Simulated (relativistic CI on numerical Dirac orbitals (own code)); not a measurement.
Sensitivity of the levels of Pa LIII to α and to the nuclear radius

Method of calculation: Dirac-Coulomb-Breit CI, KLI orbitals optimised for each configuration, derivatives by finite differences, unscaled Slater integrals, QED left out (own radial code, finite nucleus).

Configuration list (outside the closed core [Ar] 3d10): 4s2.4p6.4d3, 4s2.4p6.4d2.4f, 4s2.4p5.4d4, 4s2.4p6.4d.4f2, 4s.4p6.4d4, 4p6.4d5, 4s2.4p6.4d2.5s, 4s2.4p6.4d.4f.5s. Levels of other configurations are missing.

With x = (α/α₀)² − 1 an excitation energy changes as ω = ω₀ + qx; K = 2q/ω₀ is the relative enhancement. Terms are leading LS components, so labels can repeat. The field-shift factor is F = δν/δ⟨r²⟩ for the transition from the lowest level.

Lowest level 4s2.4p6.4d3 2D_3/2.

```csv
Level,ω₀ (cm⁻¹),q (cm⁻¹),K,F (GHz/fm²)
4s2.4p6.4d3 4F_5/2,409298,460800,2.25,32.3
4s2.4p6.4d3 4P_3/2,433085,458200,2.12,31.6
4s2.4p6.4d3 4P_1/2,457171,459600,2.01,30.8
4s2.4p6.4d3 2G_7/2,457828,462800,2.02,32.6
4s2.4p6.4d3 2H_9/2,458312,457000,1.99,33.7
4s2.4p6.4d3 2D_5/2,560041,470700,1.68,32.6
4s2.4p6.4d3 4F_7/2,856835,918900,2.14,64.7
4s2.4p6.4d3 4F_9/2,881387,921600,2.09,65.9
4s2.4p6.4d3 4P_3/2,896010,922300,2.06,62.8
4s2.4p6.4d3 2P_1/2,909985,922900,2.03,63.3
4s2.4p6.4d3 4P_5/2,912919,917100,2.01,61.3
4s2.4p6.4d3 2H_11/2,925259,918700,1.99,67.3
4s2.4p6.4d3 2F_5/2,956843,927800,1.94,62.5
```

At this charge energies of transitions that change n are usually good to better than 1 %, and those within a shell (Δn = 0) to a few per cent.
